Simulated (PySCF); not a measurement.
Level of theory: PBE-D3(BJ)/def2-TZVP // PBE0-D3(BJ)/def2-TZVP in PySCF. Gas-phase values, no solvent. One relaxed conformer stands for a flexible species; it need not be the lowest. 

Reference species (SMILES): `CC(C)=[SiH2]` (neutral, multiplicity 1).

```json
{
  "LUMO": "-1.76 eV",
  "HOMO": "-4.96 eV"
}
```

Changed species: `CCC=[SiH2]` (C–C–C–Si torsion 118°).

**Question.** Give the shifts of the LUMO and HOMO.

**Answer.** the LUMO drops by 0.11 eV, to -1.87 eV; the HOMO falls by 0.31 eV, to -5.27 eV.
